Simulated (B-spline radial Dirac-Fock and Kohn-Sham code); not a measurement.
X-ray form factors of darmstadtium in several charge states

These are calculated numbers from a radial atomic solver; the model is relativistic Hartree-Fock (Dirac-Fock) wave functions, averaged over the configuration.

Configurations: Ds⁹²⁺ [Ne] 3s2 3p6; Ds⁹⁴⁺ [Ne] 3s2 3p4; Ds⁹⁵⁺ [Ne] 3s2 3p3; Ds⁹⁷⁺ [Ne] 3s2 3p1. The first column is f₀ of Ds⁹²⁺, the others are differences from it.

```csv
s (Å⁻¹),Ds⁹²⁺,Δ Ds⁹⁴⁺,Δ Ds⁹⁵⁺,Δ Ds⁹⁷⁺
0,18.000,-2.000,-3.000,-5.000
0.1,17.991,-1.998,-2.997,-4.995
0.2,17.962,-1.991,-2.987,-4.979
0.3,17.915,-1.980,-2.971,-4.952
0.4,17.850,-1.965,-2.948,-4.915
0.5,17.766,-1.946,-2.920,-4.868
0.7,17.546,-1.896,-2.844,-4.744
0.9,17.259,-1.830,-2.747,-4.584
1.1,16.912,-1.751,-2.629,-4.390
1.4,16.292,-1.612,-2.422,-4.048
```
